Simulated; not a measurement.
The numbers below are computed, except where a source is named.
Md4+, configuration [Rn] 5f11 (the NIST ground configuration).

Code: a radial shooting solver on a logarithmic mesh with Libxc functionals. Model: Dirac Kohn-Sham, BLYP, spin-unpolarised, spherical densities, point nucleus; open shells fill j = l - 1/2 first.

Energy parts (eV):
total: -975700.27
kinetic: 1275903.20
electron-nucleus: -2590069.37
Hartree: 354046.92
exchange-correlation: -15581.03

Orbitals (lengths in bohr, moments of r in powers of bohr):
| orbital | occ. | eigenvalue (eV) | <1/r> | <r^2> |
|---|---|---|---|---|
| 1s1/2 | 2 | -146301.9 | 148.2 | 0.0001977 |
| 2s1/2 | 2 | -28381.12 | 38.28 | 0.002867 |
| 2p1/2 | 2 | -27428.44 | 38.06 | 0.001932 |
| 2p3/2 | 4 | -21257.01 | 25.41 | 0.003089 |
| 3s1/2 | 2 | -7403.121 | 13.71 | 0.01867 |
| 3p1/2 | 2 | -6974.020 | 13.57 | 0.01662 |
| 3p3/2 | 4 | -5517.250 | 10.21 | 0.02264 |
| 3d3/2 | 4 | -4871.549 | 10.11 | 0.01678 |
| 3d5/2 | 6 | -4594.562 | 9.509 | 0.01835 |
| 4s1/2 | 2 | -2018.045 | 5.870 | 0.08502 |
| 4p1/2 | 2 | -1820.348 | 5.743 | 0.08389 |
| 4p3/2 | 4 | -1423.048 | 4.593 | 0.1094 |
| 4d3/2 | 4 | -1119.540 | 4.421 | 0.1063 |
| 4d5/2 | 6 | -1049.609 | 4.209 | 0.1140 |
| 4f5/2 | 6 | -649.6336 | 3.973 | 0.1025 |
| 4f7/2 | 8 | -630.0892 | 3.894 | 0.1060 |
| 5s1/2 | 2 | -502.1971 | 2.669 | 0.3453 |
| 5p1/2 | 2 | -420.4443 | 2.551 | 0.3675 |
| 5p3/2 | 4 | -316.3260 | 2.109 | 0.4796 |
| 5d3/2 | 4 | -198.7110 | 1.892 | 0.5746 |
| 5d5/2 | 6 | -183.3267 | 1.807 | 0.6196 |
| 6s1/2 | 2 | -107.1984 | 1.129 | 1.611 |
| 6p1/2 | 2 | -81.9491 | 1.013 | 1.953 |
| 6p3/2 | 4 | -64.1708 | 0.8317 | 2.701 |
| 5f5/2 | 6 | -53.2515 | 1.332 | 1.169 |
| 5f7/2 | 5 | -50.8661 | 1.296 | 1.235 |

The highest occupied level is 5f7/2 at -50.866 eV. For comparison, the ionisation energy in NIST's Atomic Spectra Database is 54 eV (theoretical). In exact Kohn-Sham theory the highest level is minus the ionisation energy, but local and semilocal functionals leave it too shallow, through self-interaction and a potential that decays too fast; potentials with the right tail come closer. Summed over all electrons, <r^2> = 44.18 bohr^2, which gives a Langevin (diamagnetic) susceptibility term of -35 x 10^-6 cm^3/mol.

Beside tabulated values, note that spin-unpolarised runs miss the spin-polarisation part of the exchange energy of open shells.

Time and hardware: the run behind this took 0.34 s on one thread (processor not recorded).
